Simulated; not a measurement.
Kinetic energies: the exact non-interacting value of the Kohn-Sham orbitals and orbital-free approximations, as 100 (|E| - |E exact|)/|E exact|, negative where the magnitude is too small. Species: Bi [Hg] 6p3; P3+ [Ne] 3s2. Calculated with a radial shooting solver on a logarithmic mesh with Libxc functionals: non-relativistic Kohn-Sham, exchange-only B88, spin-polarised, spherical densities, point nucleus. Every spin shell is full or empty, so the densities are truly spherical. Functionals are evaluated on that one density, not self-consistently.

\begin{tabular}{lrr}
functional & Bi & P3+ \\ \hline
exact (hartree) & 20095.7 & 338.567 \\
Thomas-Fermi & -4.55 & -7.44 \\
von Weizsacker & -65.04 & -37.48 \\
TF + vW & +30.41 & +55.08 \\
TF + vW/9 & -0.67 & -0.50 \\
TF + vW/5 & +2.44 & +5.06 \\
LC94 & +0.03 & +0.18 \\
APBEK & +0.05 & +0.31 \\
Perdew 92 & -0.66 & -0.48 \\
Thakkar & -0.78 & 0.00 \\
PG1 & +12.23 & +25.82 \\
Ernzerhof & -0.46 & +0.18 \\
\end{tabular}

Run times: of two timed runs behind this, the shorter took 0.17 s of wall time and the longer 0.45 s, on one thread (processor not recorded).
